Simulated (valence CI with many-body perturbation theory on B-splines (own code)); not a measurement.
Fl CIX: E2, M1, M2 decay

Method: relativistic CI+MBPT: four valence electrons over a frozen Dirac-Fock core [He], radial functions for each j: 11 s, 11 p, 10 d, 8 f, 5 g, 2 h, with the one-electron correlation potential Σ1 (screened to all orders), the two-electron term Σ2, the three-electron term Σ3, Breit, model QED; selected single and double excitations, second order for the rest, scaled by the run's own slope (own B-spline code, finite nucleus).

The last digits are not significant, and no measured levels were compared; by estimate large intervals hold to a few tenths of a per cent, small ones and those within an open d or f shell to about a per cent. Among the levels kept, up to 1900 cm⁻¹ of a level comes from second order outside the variational space, and about a tenth of that is noise between levels of different J, which matters for small intervals. The start configuration was taken from a lighter ion of the sequence.

Lines 1 to 50 of 52 in falling wavelength, among levels below 45712 eV, chosen from the decays that carry over 1 % of a level's rate. Wavelengths and rates use the calculated energies. Electric multipoles are in the length gauge, E1 and E2 with the static RPA response of the core. S is in atomic units (e²a₀⁴ for E2 and M2, e²a₀⁶ for E3), for M1 in squared Bohr magnetons. Weak lines are less certain than strong ones. Lines between different terms over intervals too small for the method are left out, as are lines whose strength nearly cancels. The highest levels of a list are the least certain.

Levels are named by their leading jj configuration (3d3/2^4 stands for four electrons in 3d with j = 3/2), which in mixed levels can hold well under half, so a name can repeat and another be missing. Letters in brackets count levels of one name in rising energy.

```
λ vac (Å)                       Upper                   Lower  Type   A (s⁻¹)  S (a.u.)
    1.004      (2s 2p1/2^2 4d3/2) J=1     (2s 2p1/2^2 3s) J=1    E2  1.29e+13  3.54e-05
   0.9986  (2s 2p1/2 2p3/2^2) J=2 [a]  (2s 2p1/2^2 2p3/2) J=2    M1  1.10e+13  2.04e+00
   0.9979      (2s^2 2p1/2 2p3/2) J=1      (2s^2 2p1/2^2) J=0    M1  9.46e+12  1.05e+00
   0.9973      (2s^2 2p1/2 2p3/2) J=2      (2s^2 2p1/2^2) J=0    E2  3.79e+11  1.67e-06
   0.9904      (2s 2p1/2^2 4f5/2) J=3  (2s 2p1/2^2 3p1/2) J=1    E2  2.61e+13  1.55e-04
   0.9878      (2s^2 2p3/2 3p1/2) J=1  (2s^2 2p1/2 3p1/2) J=0    M1  4.90e+12  5.25e-01
   0.9876      (2s^2 2p1/2 4f5/2) J=3  (2s^2 2p1/2 3p1/2) J=1    E2  2.60e+13  1.52e-04
   0.9861          (2s^2 2p3/2^2) J=2  (2s^2 2p1/2 2p3/2) J=2    M1  7.26e+12  1.29e+00
   0.9861          (2s^2 2p3/2^2) J=2  (2s^2 2p1/2 2p3/2) J=2    E2  6.92e+11  2.88e-06
   0.9855          (2s^2 2p3/2^2) J=2  (2s^2 2p1/2 2p3/2) J=1    M1  7.21e+12  1.28e+00
   0.9777      (2s^2 2p3/2 3p1/2) J=2  (2s^2 2p1/2 3p1/2) J=1    M1  7.02e+12  1.22e+00
   0.9776      (2s^2 2p3/2 3p1/2) J=1  (2s^2 2p1/2 3p1/2) J=1    M1  2.35e+12  2.44e-01
   0.9764          (2s^2 2p3/2^2) J=0  (2s^2 2p1/2 2p3/2) J=2    E2  1.03e+12  8.16e-07
   0.9758          (2s^2 2p3/2^2) J=0  (2s^2 2p1/2 2p3/2) J=1    M1  1.48e+13  5.09e-01
   0.9576      (2s 2p1/2^2 2p3/2) J=2      (2s^2 2p1/2^2) J=0    M2  1.07e+11  3.84e-07
   0.6267      (2s 2p1/2^2 3p1/2) J=0  (2s 2p1/2^2 2p3/2) J=1    M1  6.31e+12  5.76e-02
   0.6224      (2s^2 2p3/2 3p1/2) J=2      (2s^2 2p3/2^2) J=0    E2  5.80e+12  2.42e-06
   0.6223      (2s^2 2p3/2 3p1/2) J=1      (2s^2 2p3/2^2) J=0    M1  2.05e+12  5.50e-02
   0.6218      (2s^2 2p1/2 3p1/2) J=1  (2s^2 2p1/2 2p3/2) J=2    E2  1.53e+13  3.80e-06
   0.6218      (2s^2 2p1/2 3p1/2) J=1  (2s^2 2p1/2 2p3/2) J=2    M1  5.38e+12  1.44e-01
   0.6216      (2s^2 2p1/2 3p1/2) J=1  (2s^2 2p1/2 2p3/2) J=1    E2  1.53e+13  3.79e-06
   0.6216      (2s^2 2p1/2 3p1/2) J=1  (2s^2 2p1/2 2p3/2) J=1    M1  1.08e+12  2.89e-02
   0.6213      (2s 2p1/2^2 3p1/2) J=0  (2s 2p1/2^2 2p3/2) J=2    E2  3.05e+13  2.52e-06
   0.6185      (2s^2 2p3/2 3p1/2) J=2      (2s^2 2p3/2^2) J=2    E2  2.09e+13  8.46e-06
   0.6185      (2s^2 2p3/2 3p1/2) J=2      (2s^2 2p3/2^2) J=2    M1  3.14e+12  1.38e-01
   0.6184      (2s^2 2p3/2 3p1/2) J=1      (2s^2 2p3/2^2) J=2    E2  1.49e+13  3.62e-06
   0.6184      (2s^2 2p3/2 3p1/2) J=1      (2s^2 2p3/2^2) J=2    M1  5.21e+12  1.37e-01
   0.6178      (2s^2 2p1/2 3p1/2) J=0  (2s^2 2p1/2 2p3/2) J=2    E2  3.03e+13  2.44e-06
   0.6175      (2s^2 2p1/2 3p1/2) J=0  (2s^2 2p1/2 2p3/2) J=1    M1  6.19e+12  5.40e-02
   0.5282      (2s 2p1/2^2 3p3/2) J=2  (2s 2p1/2^2 2p3/2) J=1    E2  5.94e+12  1.09e-06
   0.5244      (2s 2p1/2^2 3p3/2) J=2  (2s 2p1/2^2 2p3/2) J=2    E2  1.43e+13  2.53e-06
   0.5240      (2s^2 2p1/2 3p3/2) J=2  (2s^2 2p1/2 2p3/2) J=2    E2  1.43e+13  2.52e-06
   0.5239      (2s^2 2p1/2 3p3/2) J=1  (2s^2 2p1/2 2p3/2) J=2    E2  1.02e+13  1.08e-06
   0.5238      (2s^2 2p1/2 3p3/2) J=2  (2s^2 2p1/2 2p3/2) J=1    E2  6.18e+12  1.09e-06
   0.5237      (2s^2 2p1/2 3p3/2) J=1  (2s^2 2p1/2 2p3/2) J=1    E2  1.03e+13  1.09e-06
   0.3863      (2s 2p1/2^2 4p3/2) J=2  (2s 2p1/2^2 2p3/2) J=2    E2  5.61e+12  2.15e-07
   0.3861      (2s^2 2p1/2 4p3/2) J=1  (2s^2 2p1/2 2p3/2) J=2    E2  4.05e+12  9.30e-08
   0.3860      (2s^2 2p1/2 4p3/2) J=2  (2s^2 2p1/2 2p3/2) J=2    E2  5.65e+12  2.16e-07
   0.3860      (2s^2 2p1/2 4p3/2) J=1  (2s^2 2p1/2 2p3/2) J=1    E2  3.95e+12  9.06e-08
   0.3823      (2s 2p1/2^2 4f7/2) J=3  (2s 2p1/2^2 2p3/2) J=1    E2  7.56e+13  3.86e-06
   0.3803      (2s 2p1/2^2 4f7/2) J=4  (2s 2p1/2^2 2p3/2) J=2    E2  9.04e+13  5.78e-06
   0.3799      (2s^2 2p1/2 4f7/2) J=4  (2s^2 2p1/2 2p3/2) J=2    E2  8.97e+13  5.71e-06
   0.3798      (2s^2 2p1/2 4f7/2) J=3  (2s^2 2p1/2 2p3/2) J=1    E2  7.77e+13  3.84e-06
   0.3435      (2s^2 2p1/2 3p3/2) J=2      (2s^2 2p1/2^2) J=0    E2  2.02e+13  4.32e-07
   0.3435      (2s^2 2p1/2 3p3/2) J=1      (2s^2 2p1/2^2) J=0    M1  6.48e+12  2.92e-02
   0.3378      (2s 2p1/2^2 3d3/2) J=2      (2s^2 2p1/2^2) J=0    E2  1.87e+14  3.68e-06
   0.3310      (2s 2p1/2^2 3d5/2) J=2      (2s^2 2p1/2^2) J=0    E2  3.00e+14  5.32e-06
   0.2783      (2s^2 2p1/2 4p3/2) J=2      (2s^2 2p1/2^2) J=0    E2  9.79e+12  7.30e-08
   0.2760      (2s^2 2p1/2 4f5/2) J=2      (2s^2 2p1/2^2) J=0    E2  7.78e+13  5.56e-07
   0.2750      (2s 2p1/2^2 4d3/2) J=2      (2s^2 2p1/2^2) J=0    E2  4.93e+13  3.46e-07
```

The calculation behind this took 1.7 min (wall time) on one thread of Arm Neoverse V2. The host was shared with other jobs.
